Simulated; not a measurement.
Q: These are the eigenvalues of the occupied orbitals of an atom or ion with whole-number occupations (Ry). Method: scalar-relativistic Kohn-Sham, r2SCAN, spin-polarised, spherical densities, finite nucleus; meta-GGA in the generalised Kohn-Sham scheme; Fermi nuclear charge, rms radius of each element as measured or else 0.836 A^(1/3) + 0.57 fm; computed with a radial shooting solver on a logarithmic mesh with Libxc functionals.

1s: -7873.251
2s: -1456.532
2p: -1223.635
3s: -364.6627
3p: -299.1858
3d: -239.1867
4s: -91.62829
4p: -70.12937
4d: -47.33973
4f: -22.86370
5s: -20.14665
5p: -13.66995
5d: -6.54158
6s: -3.58165
6p: -2.03765
7s: -0.68152

Which element is it, and in what charge state? The configuration may be excited. Open shells, if any, are filled with parallel spins first.

A: Z = 89, actinium, charge +1: Ac+ in [Rn] 7s2. The list shows which subshells hold electrons but not how many an open one holds; the 1s level, -3936.6 hartree, gives Z - s = 88.7 by -(Z - s)^2/2, which with screening and relativity narrows Z to a few neighbours, and the depths of the outer levels then fix element, charge and occupations together.

Cost: the calculation behind this needed 0.4 s of wall time on one thread (processor not recorded).
